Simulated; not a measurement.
An input meant for the cluster MoO2⁻ (charge -1, quartet).

```yaml
crystal:
  periodic: [false, false, false]
  atoms:
    - {symbol: Mo, position_ang: [-0.004101, 0.597346, -0.074891]}
    - {symbol: O, position_ang: [1.213588, -0.185916, 0.870439]}
    - {symbol: O, position_ang: [-1.209486, -0.411430, -0.795538]}
basis:
  gaussian: {orbitals: def2-TZVPD, final_grid: {core_spheres: 1, valence_spheres: 1, degree: 3}}
total_charge: -1
magnetization: {spin_polarized: true, initial_magnetization: 3}
hamiltonian: {xc: {name: r2SCAN}}
scf: {omitted_lower_state_checks: [starts]}
output: {forces: true}
```

```sh
$ dft run in.yaml --threads 4 --pin off --events-out ev --progress --plain --max-ram 3916MiB
```

Output, abridged:

```
Functional definition: r2SCAN
676 factors; their error is unknown
mean field evaluation 1: about -5950.9785 eV, gradient 2.5e1 eV
mean field evaluation 2: about -5893.1788 eV, gradient 1.3e2 eV
mean field evaluation 4: about -5953.1689 eV, gradient 5.1e0 eV
mean field evaluation 8: about -5939.4228 eV, gradient 2.8e2 eV
mean field evaluation 16: about -6226.1082 eV, gradient 7.7e0 eV
mean field evaluation 32: about -6243.1788 eV, gradient 4.0e1 eV
a density is far from that of the atoms, so the factors are made again for it
1041 factors; integrals over basis functions are off by at most 2.4e-4 eV
mean field evaluation 64: about -5953.1860 eV, gradient 3.5e0 eV
mean field -6253.74641134 eV, -229.8209416752 hartree, gradient 1.6e-5 eV, S^2 7.443050; 0 other end points of the search recorded, 0 dependent functions left out
reference -6253.74649761 eV, -229.8209448454 hartree; 17, 14 occupied and 103, 106 virtual orbitals, 1041 factors
WARN: the results are in doubt because the forces break the atoms' symmetry
Total energy: -6253.74649761 eV, -229.8209448454 hartree
Atom 0 at    -0.004101     0.597346    -0.074891 Å, force    -6.225385   -54.064733     2.169063 eV/Å
Atom 1 at     1.213588    -0.185916     0.870439 Å, force    -5.175107    23.821702    -6.488649 eV/Å
Atom 2 at    -1.209486    -0.411430    -0.795538 Å, force    11.400491    30.243031     4.319585 eV/Å
Dipole moment:     1.628865     2.219574    -0.256596 e Å
In doubt: the forces break the atoms' symmetry
Checks for a lower state left out: starts
```

Question: What is wrong with this run?

Answer: The integration grid is far too coarse. The calculation finished and met its thresholds. The result belongs to that input, not to the species as meant. The program marks the result for the charge -1 quartet as doubtful (asymmetric forces). The charge -1 quartet is spin-contaminated (final ⟨S²⟩ up to 7.44, 3.75 for a pure state).

Time and hardware: the run behind this (3 atoms in its input) took 6 s on 4 threads of Arm Neoverse V1. The host was shared with other jobs. The program was a development build.
